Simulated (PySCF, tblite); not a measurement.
Isomers of C7H14NOP. Calculated harmonic vibrations of the isolated species, GFN2-xTB (tblite), most abundant isotopes, no scaling. This tight-binding method is rough: wavenumbers can miss measured ones by several per cent, in bad cases by 10 to 20. Modes of hydrogen on phosphorus can be 10 to 20 % off. One conformer each.

Electronic energies: PBE0/pcSseg-1 single points on the GFN2-xTB geometries (PySCF, gas phase).

```tsv
SMILES	electronic energy, lowest = 0 (kJ/mol)
CCC(C)(C)[P@H](=O)CC#N	54.2
CP(CCC#N)CCCO	112.8
CCCP(CO)CCC#N	129.1
CC(C)C[P@@](C)(=O)CC#N	0.0
CC[P@@](=N)(C(C)=O)C1CC1	182.7
CN(C)P1CCC(=O)CC1	82.3
CN=P1(C)CCC(=O)CC1	102.1
```

Q: How do GFN2-xTB zero-point energies change the relative energies?

A: 
```json
{"SMILES": "CC(C)C[P@@](C)(=O)CC#N", "ZPE (kJ/mol)": "519.0", "of it from modes above 1550 cm⁻¹": "265.4", "electronic (kJ/mol)": "0.0", "with ZPE, lowest = 0 (kJ/mol)": "0.0", "lowest mode (cm⁻¹)": "33", "rings": "0"}
{"SMILES": "CCC(C)(C)[P@H](=O)CC#N", "ZPE (kJ/mol)": "519.0", "of it from modes above 1550 cm⁻¹": "261.0", "electronic (kJ/mol)": "54.2", "with ZPE, lowest = 0 (kJ/mol)": "54.2", "lowest mode (cm⁻¹)": "29", "rings": "0"}
{"SMILES": "CN(C)P1CCC(=O)CC1", "ZPE (kJ/mol)": "527.8", "of it from modes above 1550 cm⁻¹": "258.7", "electronic (kJ/mol)": "82.3", "with ZPE, lowest = 0 (kJ/mol)": "91.0", "lowest mode (cm⁻¹)": "49", "rings": "1"}
{"SMILES": "CN=P1(C)CCC(=O)CC1", "ZPE (kJ/mol)": "519.8", "of it from modes above 1550 cm⁻¹": "259.1", "electronic (kJ/mol)": "102.1", "with ZPE, lowest = 0 (kJ/mol)": "102.9", "lowest mode (cm⁻¹)": "55", "rings": "1"}
{"SMILES": "CP(CCC#N)CCCO", "ZPE (kJ/mol)": "518.4", "of it from modes above 1550 cm⁻¹": "265.7", "electronic (kJ/mol)": "112.8", "with ZPE, lowest = 0 (kJ/mol)": "112.3", "lowest mode (cm⁻¹)": "32", "rings": "0"}
{"SMILES": "CCCP(CO)CCC#N", "ZPE (kJ/mol)": "519.8", "of it from modes above 1550 cm⁻¹": "265.9", "electronic (kJ/mol)": "129.1", "with ZPE, lowest = 0 (kJ/mol)": "129.9", "lowest mode (cm⁻¹)": "41", "rings": "0"}
{"SMILES": "CC[P@@](=N)(C(C)=O)C1CC1", "ZPE (kJ/mol)": "514.4", "of it from modes above 1550 cm⁻¹": "266.5", "electronic (kJ/mol)": "182.7", "with ZPE, lowest = 0 (kJ/mol)": "178.1", "lowest mode (cm⁻¹)": "20", "rings": "1"}
```

The zero-point energies span 13.4 kJ/mol, from `CC[P@@](=N)(C(C)=O)C1CC1` to `CN(C)P1CCC(=O)CC1`. The order is unchanged.

Q: And how do the electronic energies of GFN2-xTB itself compare?

A: `CC(C)C[P@@](C)(=O)CC#N` 0.8; `CCC(C)(C)[P@H](=O)CC#N` 0.0; `CN(C)P1CCC(=O)CC1` 58.0; `CN=P1(C)CCC(=O)CC1` 97.2; `CP(CCC#N)CCCO` 209.8; `CCCP(CO)CCC#N` 209.9; `CC[P@@](=N)(C(C)=O)C1CC1` 184.1 kJ/mol, lowest = 0. Against the energies above, taken from the same isomer `CC(C)C[P@@](C)(=O)CC#N`, the largest difference is 96.2 kJ/mol.

Q: What do entropy and thermal enthalpy add at 298.15 K and 1 bar (rigid rotor, harmonic oscillator, one conformer each)?

A: 
```tsv
SMILES	point group	symmetry number	S (J/(mol K))	H − H(0) (kJ/mol)	ZPE + H − H(0) − TS (kJ/mol)
CC(C)C[P@@](C)(=O)CC#N	C1	1	474.6	37.20	414.7
CCC(C)(C)[P@H](=O)CC#N	C1	1	464.0	36.25	416.9
CN(C)P1CCC(=O)CC1	Cs	1	442.4	33.06	428.9
CN=P1(C)CCC(=O)CC1	C1	1	453.9	34.81	419.3
CP(CCC#N)CCCO	C1	1	498.6	38.10	407.9
CCCP(CO)CCC#N	C1	1	496.5	38.10	409.9
```

Not tabulated: `CC[P@@](=N)(C(C)=O)C1CC1` (lowest mode only 20 cm⁻¹).

Wall time of the runs with 24 atoms in the input, where recorded: PBE0/pcSseg-1 NMR shielding in PySCF (7 runs), 33 s to 1.9 min each. They ran on one thread of various AMD EPYC and Arm Neoverse processors (where recorded). Some hosts were shared with other jobs.
